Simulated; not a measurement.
**Molecular dynamics of ClH5SSn**

input.yaml

```yaml
crystal:
  periodic: [false, false, false]
  atoms:
    - { symbol: Sn, position_ang: [-0.26046, 0.058058, -0.229659] }
    - { symbol: Cl, position_ang: [-0.200782, 0.461815, 2.506655] }
    - { symbol: H, position_ang: [1.229421, -0.748926, 0.106072] }
    - { symbol: H, position_ang: [-0.218118, 1.746156, -0.54791] }
    - { symbol: H, position_ang: [-0.902837, -0.783858, -1.621339] }
    - { symbol: S, position_ang: [-2.761166, -0.216243, 0.853563] }
    - { symbol: H, position_ang: [-2.597855, -1.549213, 1.088626] }
    - { symbol: H, position_ang: [-1.787904, 0.15941, 1.991692] }
basis:
  gaussian: { orbitals: def2-SVP }
hamiltonian:
  xc: pbe
  dispersion: d4
md:
  timestep: 0.5
  n_steps: 200
  ensemble: nve
  temperature: 100.0
  initial_velocities: maxwell_boltzmann
  seed: 7025
```

Run as:

```bash
$ dft run input.yaml --threads 2 --pin off --max-ram 3072MiB --backend cpu --events-out ev --progress --plain --runs-dir out
```

It starts at the highest image of a converged band, a first-order saddle point between two minima.

Output, in part (step lines, the closing report, with atoms numbered from 0):

```
md step     0: t =     0.00 fs  T =   100.0 K  F+E_penalty+E_count = -29253.04479596 eV  E_kin = 0.077556 eV  conserved = -29252.96723997 eV  (24 SCF iters)
md step     1: t =     0.50 fs  T =    98.9 K  F+E_penalty+E_count = -29253.04397094 eV  E_kin = 0.076737 eV  conserved = -29252.96723349 eV  (27 SCF iters)
md step     2: t =     1.00 fs  T =    96.0 K  F+E_penalty+E_count = -29253.04163843 eV  E_kin = 0.074421 eV  conserved = -29252.96721741 eV  (27 SCF iters)
md step     3: t =     1.50 fs  T =    91.4 K  F+E_penalty+E_count = -29253.03805097 eV  E_kin = 0.070857 eV  conserved = -29252.96719385 eV  (26 SCF iters)
md step     4: t =     2.00 fs  T =    85.6 K  F+E_penalty+E_count = -29253.03357974 eV  E_kin = 0.066414 eV  conserved = -29252.96716600 eV  (26 SCF iters)
md step     5: t =     2.50 fs  T =    79.3 K  F+E_penalty+E_count = -29253.02866501 eV  E_kin = 0.061528 eV  conserved = -29252.96713734 eV  (26 SCF iters)
md step     6: t =     3.00 fs  T =    73.0 K  F+E_penalty+E_count = -29253.02376095 eV  E_kin = 0.056649 eV  conserved = -29252.96711148 eV  (26 SCF iters)
md step     7: t =     3.50 fs  T =    67.3 K  F+E_penalty+E_count = -29253.01928111 eV  E_kin = 0.052190 eV  conserved = -29252.96709080 eV  (26 SCF iters)
[... lines left out ...]
Total energy: -29253.45099445 eV, -1075.0444953446 hartree
Atom 0 at    -0.369337     0.014345    -0.350295 Å, force     1.123550     0.840152    -0.464341 eV/Å
Atom 1 at    -0.072886     0.626926     3.121807 Å, force     0.910708     0.305021     0.677286 eV/Å
Atom 2 at     0.578271    -1.275489     0.206630 Å, force     0.213378    -0.353314     0.045032 eV/Å
Atom 3 at     0.263846     1.524102     0.264058 Å, force    -0.207254    -0.283154    -0.274566 eV/Å
Atom 4 at    -0.521396     0.032757    -2.071063 Å, force     0.004082    -0.030637    -0.030833 eV/Å
Atom 5 at    -2.530200    -0.239552     0.606580 Å, force    -0.988565    -0.250385     0.470526 eV/Å
Atom 6 at    -2.465021    -1.600051     0.476113 Å, force    -0.079528     0.119907     0.080898 eV/Å
Atom 7 at    -1.154689     0.224800     2.569772 Å, force    -0.976371    -0.347591    -0.504002 eV/Å
Dipole moment:    -0.009424    -0.259732    -0.307002 e Å
```

The steps, from the saved trajectory:

```csv
time (fs),T (K),potential energy less start (eV),conserved less start (meV/atom)
0,100,0.000,0.00
3,73,0.021,0.02
6,56,0.034,0.02
9,61,0.030,0.01
12,41,0.046,0.02
15,43,0.044,0.02
18,65,0.027,0.00
21,54,0.036,0.02
24,60,0.031,0.01
27,68,0.025,0.00
30,45,0.043,0.02
33,60,0.031,0.02
36,101,0.000,0.00
39,111,-0.008,0.02
42,138,-0.030,0.02
45,181,-0.062,0.01
48,211,-0.086,0.02
51,259,-0.123,0.00
54,290,-0.147,0.01
57,338,-0.184,0.01
60,400,-0.233,0.01
63,449,-0.270,0.01
66,504,-0.313,0.01
69,566,-0.361,0.00
72,588,-0.378,0.02
75,628,-0.409,0.00
78,643,-0.421,0.01
81,669,-0.441,0.00
84,675,-0.446,0.00
87,679,-0.449,0.01
90,697,-0.463,-0.01
93,650,-0.426,0.03
96,677,-0.448,-0.02
99,633,-0.413,0.02
```

All steps were run. The conserved energy stayed within 0.032 meV per atom of its start (net change 0.031 meV per atom), so the integration is sound. The kinetic energy rose, since the run started high on the potential surface and went downhill. It ends in pieces (ClH + H4SSn), so much of that is their flight and rotation, not heat. A run of 0.1 ps of so small a system gives no equilibrium averages. The orbitals stay closed-shell, which can raise the energy where a bond breaks towards radicals; this wasn't checked here.

Between its relaxed ends the band would form Sn1–S6, Cl2–H8 and break Sn1–Cl2, S6–H8. These pairs go: Sn1–S6 2.74 → 2.38 Å, Cl2–H8 1.70 → 1.28 Å, Sn1–Cl2 2.77 → 3.54 Å, S6–H8 1.54 → 2.44 Å. In the last frame they stand as after the step (other bonds may differ from the relaxed reactants and products). It ends as ClH + H4SSn. Pairs count as bonded within 1.25 times the sum of covalent radii (0.12 Å more for H–H).

Last frame:

```xyz
8
Properties=species:S:1:pos:R:3
Sn -0.369 0.014 -0.350
Cl -0.073 0.627 3.122
H 0.578 -1.276 0.207
H 0.264 1.524 0.264
H -0.521 0.033 -2.071
S -2.530 -0.240 0.607
H -2.465 -1.600 0.476
H -1.155 0.225 2.570
```

Run time: 4.5 min on 2 threads of Arm Neoverse V1, with other jobs on the host, peak memory 0.13 GiB.
